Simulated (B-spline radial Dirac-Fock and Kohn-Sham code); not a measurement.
## How the binding energies of Sg⁹⁸⁺ add up

System: seaborgium as Sg⁹⁸⁺, 1s2 2s2 2p4 (predicted ground configuration); nuclear rms radius 5.9666 fm (A = 269).

Input of the calculation (task.json; shells as n, l, electrons):

```json
{"items": [{
  "Z": 106,
  "q": 98,
  "cfg": [[1, 0, 2], [2, 0, 2], [2, 1, 4]],
  "A": 269,
  "rrms": 5.9666,
  "do": ["binding"]
}]}
```

Command: `python xray_run.py task.json out`

The computed values come from a B-spline atomic structure program: relaxed Dirac-Fock hole states (ΔSCF) with Breit and QED corrections and a finite nucleus. Correlation energy is missing from these numbers. Energies are counted from the vacuum level.

All terms are in eV, carry their sign (relaxation lowers the binding energy) and add up to the binding energy; ⟨r⟩ is the mean radius of the orbital in the initial state.

```tsv
subshell	−ε (Koopmans)	relaxation	Gaunt	retardation	QED	binding energy	⟨r⟩ (bohr)
K (1s)	178969.1	-25.74	-756.12	50.28	-433.77	177803.7	0.011
L1 (2s)	44668.2	-2.80	-97.58	7.31	-83.40	44491.7	0.044
L2,3 (2p)	38431.7	-2.96	-111.21	21.95	-14.69	38324.8	0.046
```

For the deepest level, K (1s), the Breit terms make up -0.397 % of the binding energy, QED -0.244 % and orbital relaxation -0.014 %.

Going to the tabulated ground configuration of the next ion removes an electron from L2,3 (2p), computed at 38324.8 eV. NIST lists 35600 ± 500 eV as the ionisation energy of this species (theoretical), -2724.81 eV from the computed value. Where a p, d or f shell is open in either ion the computed value averages over both j values and all terms, while the table refers to the lowest levels; that difference holds spin-orbit splitting (largest in heavy or highly charged ions), term energies where several electrons share open shells, and correlation, and it can reach 10 % or more.
